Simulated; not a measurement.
A set of 12 reactions (substitution), with CCSD(T)/CBS values in kJ/mol:

```
                                                            reaction     ΔE
       `CC[Si]C` + `[OH][SnH2][SeH]` → `C[O][SnH2][SeH]` + `CC[SiH]`  101.4
                                `CC/C=C\Br` + NH₃ → `CC/C=C/N` + HBr    5.8
                     `CCc1ncc[nH]1` + `NCN` → `CCNCN` + `c1c[nH]cn1`   45.6
                             `C/C(F)=C/N` + H₂S → `N/C=C(/F)S` + CH₄   16.9
                   `[CH3][Zn][CH2]F` + H₂S → `[CH3][Zn][CH2]S` + H–F  -64.4
     `N[SiH2][SiH2]CO` + `N[SiH2]F` → `OCN[SiH2]F` + `N[SiH2][SiH3]`   16.8
                     `SC[CH2][SnH3]` + HCl → `Cl[CH2][SnH3]` + CH₃SH   32.9
`C[NH][Al]([OH])[F]` + `CCB(O)O` → `CCB(O)OC` + `[NH2][Al]([OH])[F]`   14.4
                         `C=CB(Cl)CO` + `N=CS` → `N=CSCO` + `C=CBCl`   20.7
               `NCC(=O)[SeH]` + `O[SiH3]` → `NCO[SiH3]` + `O=C[SeH]`   58.3
                          `Cl/C=C/CCl` + CH₃OH → `CO/C=C/Cl` + `CCl`   34.9
             `CCCC(C)(C)CC` + `CB(N)Cl` → `CNB(C)Cl` + `CCC(C)(C)CC`   32.2
```

Gas-phase electronic energies from the program, PBE0-D4/def2-TZVP geometries. CCSD(T)/CBS is the MP2 limit (def2-TZVPP, def2-QZVPP) plus CCSD(T) − MP2 in def2-TZVPP, frozen cores. This one scheme is used for every species. Double bonds are as drawn, so ΔE can hold a change between cis and trans. Functionals use def2-TZVPP. B3LYP here is the variant with VWN-RPA as its local correlation; programs differ in this. Elements past krypton have def2 core potentials. For Br, Se, Sn outer-core shells are correlated without core-valence functions, which leaves a few kJ/mol of doubt a bond. Scalar relativity is left out up to krypton. Each species was taken in one conformer, which may not be the lowest.

Give the mean, mean absolute and largest difference (level minus CCSD(T)/CBS, kJ/mol) for: r2SCAN-D4, PBE0-D4, B3LYP-D4, ωB97X-V, ωB97M-V, B2PLYP, PBE0, B3LYP, SCS-MP2/def2-TZVPP, CCSD(T)/def2-TZVPP, HF/def2-QZVPP, SCS-MP2/def2-QZVPP, HF/CBS(def2), CCSD/CBS(def2). (Best estimate.)

Computed: 
| level | mean | mean absolute | largest |
| --- | --- | --- | --- |
| r2SCAN-D4 | -2.0 | 4.6 | 12.9 |
| PBE0-D4 | -1.9 | 3.8 | -9.4 |
| B3LYP-D4 | -3.1 | 6.1 | 17.9 |
| ωB97X-V | -2.4 | 5.8 | 17.8 |
| ωB97M-V | -0.9 | 3.9 | 14.3 |
| B2PLYP | -2.3 | 4.7 | 14.5 |
| PBE0 | -2.2 | 4.8 | -11.4 |
| B3LYP | -3.7 | 7.9 | 25.6 |
| SCS-MP2/def2-TZVPP | -0.6 | 1.7 | -4.1 |
| CCSD(T)/def2-TZVPP | -0.4 | 2.3 | 6.2 |
| HF/def2-QZVPP | -3.6 | 10.8 | 27.7 |
| SCS-MP2/def2-QZVPP | -0.3 | 0.9 | -1.5 |
| HF/CBS(def2) | -3.6 | 10.9 | 27.7 |
| CCSD/CBS(def2) | 0.3 | 1.5 | 4.0 |

The largest T1 diagnostic in the set is 0.015, for `O=C[SeH]` (customary mark 0.02).

CCSD(T)/CBS is a level of theory with its own doubt, and the functionals carry their triple-zeta basis error, so these figures describe this set and don't rank the functionals.

Wall-clock times of runs on species here (2 to 26 atoms): PBE0-D4/def2-TZVPP single point (47 runs), 0.15 to 13 s each on 2 to 6 threads, plus one NVIDIA H100 GPU for 4 of the runs; wB97X-V/def2-TZVPP single point (47 runs), 0.4 to 18 s each on 2 to 6 threads, plus one NVIDIA H100 GPU for 4 of the runs; MP2/def2-QZVPP single point (32 runs), 4.3 to 45 s each on 2 to 6 threads, plus one NVIDIA H100 GPU for 5 of the runs; PBE0-D4/def2-TZVP vibrational analysis (30 runs), 1.2 s to 7.6 min each on 2 to 4 threads, plus one NVIDIA H100 GPU for one of the runs. They ran on various AMD EPYC, Arm Neoverse and Intel Xeon processors (where recorded). Some hosts and some GPUs were shared, so the times are rough. The program was a development build.
